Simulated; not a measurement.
Isolated molecules relaxed with PBE0-D4/def2-TZVP; ΔE leaves out vibrations. CCSD(T)/CBS adds triple-zeta CCSD(T) − MP2 to the extrapolated MP2 energy (def2 sets, frozen cores). Functionals use def2-TZVPP. B3LYP here is the variant with VWN-RPA as its local correlation; programs differ in this. For Se outer-core shells are correlated without core-valence functions, which leaves a few kJ/mol of doubt a bond. Scalar relativity is left out up to krypton. One conformer a species, not always the lowest.

Reaction (redistribution): `[CH3][Zn][Se]C` + `O[SiH2][SiH2]Cl` → `[CH3][Zn][SiH2]Cl` + `C[Se][SiH2]O`

Q: Is it downhill or uphill in electronic energy at CCSD(T)/CBS, and by how much? (An estimate is asked.)

A: Computed: Uphill: ΔE = +14.3 kJ/mol.

Q: What do these levels give: PBE-D4, r2SCAN-D4, B3LYP-D4, ωB97M-V, B2PLYP, PBE, PBE0, B3LYP, HF/def2-TZVPP, MP2/def2-QZVPP, HF/CBS(def2), CCSD/CBS(def2)? (Best estimate.)

A: The calculation gave: PBE-D4 10.3, r2SCAN-D4 12.0, B3LYP-D4 12.8, ωB97M-V 6.9, B2PLYP 12.5, PBE 10.4, PBE0 11.9, B3LYP 13.0, HF/def2-TZVPP 21.7, MP2/def2-QZVPP 11.4, HF/CBS(def2) 22.9, CCSD/CBS(def2) 15.3 kJ/mol.

Largest T1 diagnostic among the species: 0.013.

In def2-TZVPP, CCSD(T) changes the Hartree–Fock value by −10.3 kJ/mol (the triples alone add −0.9 kJ/mol) and MP2 changes it by −12.4 kJ/mol.

Wall-clock times of runs on species here (9 to 10 atoms): PBE-D4/def2-TZVPP single point (4 runs), 1.8 to 3.1 s each; PBE0-D4/def2-TZVP vibrational analysis (3 runs), 93 s to 2.1 min each. They ran on 2 to 4 threads of various AMD EPYC, Arm Neoverse and Intel Xeon processors (where recorded). Some hosts were shared with other jobs. The program was a development build.
